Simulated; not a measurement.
Lr81+, 22 electrons, occupied as [Ar] 3d4. All-electron calculation, non-relativistic Kohn-Sham, LDA (Slater exchange, Perdew-Wang correlation), spin-unpolarised, spherical densities, point nucleus; relativity is left out, which matters for an element this heavy. Program: a radial shooting solver on a logarithmic mesh with Libxc functionals.

Normalised radial functions P(r) = r R(r), r in bohr:

r,4p
0.000784,0.0042
0.0009887,0.0066
0.001257,0.0106
0.001585,0.0166
0.002015,0.0262
0.002541,0.0405
0.00323,0.0631
0.004074,0.0960
0.005179,0.1464
0.006531,0.2166
0.008303,0.3183
0.01047,0.4498
0.01321,0.6145
0.01679,0.8092
0.02117,0.9914
0.02691,1.1129
0.03394,1.0773
0.04315,0.7789
0.05441,0.1856
0.06917,-0.6502
0.08724,-1.3608
0.1109,-1.4926
0.1399,-0.6927
0.1778,0.8461
0.2242,2.1153
0.2828,2.3144
0.3595,1.4918
0.4533,0.5858
0.5763,0.1216
0.7268,0.0131

4p (empty): eigenvalue -6163.3 eV, 2 radial nodes at r = 0.0576, 0.157 bohr, <r> = 0.258 bohr, 90 % of the charge inside 0.366 bohr.

The run behind this needed 0.05 s on one thread (processor not recorded).
